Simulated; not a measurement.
Program: an electronic-structure code. Geometries: PBE0-D4/def2-TZVP. ΔE: electronic, gas phase. CCSD(T)/CBS adds triple-zeta CCSD(T) − MP2 to the extrapolated MP2 energy (def2 sets, frozen cores). This one scheme is used for every species. DFT in def2-TZVPP. B3LYP here is the variant with VWN-RPA as its local correlation; programs differ in this. Elements past krypton have def2 core potentials. For Sn outer-core shells are correlated without core-valence functions, which leaves a few kJ/mol of doubt a bond. Each species was taken in one conformer, which may not be the lowest.

`[SnH3][c]1ccccc1` + `O=CO` → `O=C[O][SnH3]` + `c1ccccc1`  (ligand exchange at the Sn–C bond)

```tsv
level	ΔE (kJ/mol)	difference from CCSD(T)/CBS
r2SCAN-D4	-73.8	-6.1
B97M-V	-80.3	-12.6
PBE0-D4	-63.1	4.6
revPBE	-67.8	-0.1
B3LYP	-74.7	-7.0
BHLYP	-76.1	-8.4
HF/def2-SVP	-75.9	-8.2
SCS-MP2/def2-TZVPP	-60.6	7.1
CCSD/def2-TZVPP	-62.1	5.6
CCSD(T)/def2-TZVPP	-60.9	6.8
CCSD(T)/CBS	-67.7	0
```

Largest T1 diagnostic among the species: 0.017.

In def2-TZVPP, CCSD(T) changes the Hartree–Fock value by +17.9 kJ/mol (the triples alone add +1.3 kJ/mol) and MP2 changes it by +23.5 kJ/mol. The D4 term adds +5.6 kJ/mol with B3LYP and +3.6 kJ/mol with PBE0; it sums over pairs of atoms, weighted by their polarisabilities, and B3LYP, whose exchange is more repulsive, gets the larger term.

CCSD(T)/CBS has its own doubt, a few kJ/mol and more with outer-core shells, so smaller differences from it don't rank the levels.

Wall-clock times of runs on species here (5 to 15 atoms): PBE0-D4/def2-TZVPP single point (4 runs), 1.6 to 28 s each on 2 to 4 threads, plus one NVIDIA H100 GPU for one of the runs; PBE0-D4/def2-TZVP vibrational analysis (3 runs), 51 s to 2.9 min each on 2 threads, plus one NVIDIA H100 GPU for one of the runs. They ran on AMD EPYC or Arm Neoverse V1 (where recorded). Some hosts and some GPUs were shared with other jobs. The program was a development build.
